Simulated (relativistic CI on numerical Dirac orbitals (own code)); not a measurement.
**F⁺ to Ts⁺: a trend down a group**

Method of calculation: Dirac-Coulomb-Breit CI, orbitals from a KLI potential per configuration, a model potential for QED, unscaled Slater integrals (own radial code, finite nucleus).

Each species is treated in one configuration, given outside its closed core. Radial values are for the open shell of highest l, unscaled and averaged over j; ζ includes the Breit term. Labels give the leading LS character, summed over repeated terms.

```
Ion  Configuration  Its lowest level  LS weight (%)    g_J  g√(J(J+1))  ⟨r⟩ (bohr)  ⟨r²⟩ (bohr²)  ζ (cm⁻¹)
 F⁺            2p⁴               ³P2            100  1.501        3.68       0.975         1.211     311.7
Cl⁺            3p⁴               ³P2            100  1.500        3.68       1.716         3.467     689.5
Br⁺            4p⁴               ³P2             98  1.491        3.65       1.978         4.522      2847
 I⁺            5p⁴               ³P2             93  1.464        3.59       2.347         6.275      5892
At⁺            6p⁴               ³P2             80  1.399        3.43       2.489         7.036     18170
Ts⁺            7p⁴               ³P2             71  1.354        3.32       2.657         8.097     51050
```

ζ grows 164-fold down the group, which carries the coupling from LS towards jj.

Cost: 6 timed runs behind this needed 0.04 to 0.19 s of wall time each (median 0.08 s), on one thread (processor not recorded).
